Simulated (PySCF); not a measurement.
HZn (SMILES [ZnH+]), charge +1, singlet, geometry from GFN2-xTB (such geometries of metal compounds can be far from the true shape); PBE0/6-31G*, IEF-PCM(water) in PySCF.

This input is right and runs as meant.

Here is a job for PySCF.
```python
from pyscf import gto, scf, dft, solvent

mol = gto.Mole()
mol.atom = '''
    Zn   -0.000000   -0.000000   -0.048568
    H     0.000000    0.000000    1.457036
'''
mol.basis = '6-31g*'
mol.charge = 1
mol.spin = 0
mol.verbose = 4
mol.build()

mf = dft.RKS(mol)
mf.xc = 'pbe0'
mf = mf.PCM()
mf.with_solvent.method = 'IEF-PCM'
mf.with_solvent.eps = 78.3553
mf.kernel()
```

It converges to -1779.23682 Eh.

Edit:
```diff
 mf.with_solvent.method = 'IEF-PCM'
-mf.with_solvent.eps = 78.3553
+mf.with_solvent.eps = 1.78
 mf.kernel()
```

### Question
Predict the outcome of the edited job.

### Answer
The optical dielectric constant of water was typed for the static one. The run ends without an error, but with the wrong result: -1779.13160 Eh against -1779.23682 Eh for the correct input (66.0 kcal/mol).

Edit:
```diff
 mf.with_solvent.method = 'IEF-PCM'
-mf.with_solvent.eps = 78.3553
+mf.with_solvent.eps = 'water'
 mf.kernel()
```

### Question
Predict the outcome of the edited job.

### Answer
Eps was given the solvent's name. The program stops before any SCF cycle: `TypeError: unsupported operand type(s) for -: 'str' and 'float'`.

Edit:
```diff
 mf.xc = 'pbe0'
-mf = mf.PCM()
-mf.with_solvent.method = 'IEF-PCM'
-mf.with_solvent.eps = 78.3553
+mf.PCM()
 mf.kernel()
```

### Question
What happens when this is run?

### Answer
mf.PCM() returns a new object, which wasn't kept. The run ends without an error, but with the wrong result: -1779.05586 Eh against -1779.23682 Eh for the correct input (113.6 kcal/mol).
